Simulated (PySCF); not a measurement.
Ga(F)2(OH)(SH2) (F2GaH3OS), SMILES S.[F][Ga]([F])[OH] (of its parts, which are bonded in the computed structure), neutral, multiplicity 1.

Geometry optimised at PBE0-D3(BJ)/def2-SVP. Other conformers were not sampled.

Two levels are set side by side: TDA-PBE/def2-SVPD (PySCF) and TDA-LC-ωPBE/def2-SVPD (PySCF). Vertical, same geometry. The lowest singlet is HOMO→LUMO+1 66 %, HOMO→LUMO 34 % with PBE and HOMO→LUMO+1 52 %, HOMO−1→LUMO+1 17 %, HOMO−2→LUMO+1 16 % with the other functional; states are paired by order. Differences are taken from unrounded values.

```csv
quantity,TDA-LC-ωPBE
lowest singlet excitation (eV),7.23
lowest triplet excitation (TDA) (eV),6.68
first bright state (f over 0.05) (eV),7.42
its oscillator strength,0.11
```

### Question
What does TDA-PBE give, and how far is it from TDA-LC-ωPBE? (Estimate from the structure and the level; the computed values follow.)

### Answer

| quantity | TDA-PBE | TDA-PBE minus TDA-LC-ωPBE |
|---|---|---|
| lowest singlet excitation (eV) | 5.61 | -1.61 |
| lowest triplet excitation (TDA) (eV) | 5.34 | -1.35 |
| first bright state (f over 0.05) (eV) | 6.72 | -0.70 |
| its oscillator strength | 0.08 | -0.03 |

A lower first singlet is the usual sign of a functional without exact exchange. Differences between two approximate levels are no errors against the true value.

Rough cost on one machine, each run with all the roots and properties that it gave: TDA-LC-ωPBE against TDA-PBE about 4 times.
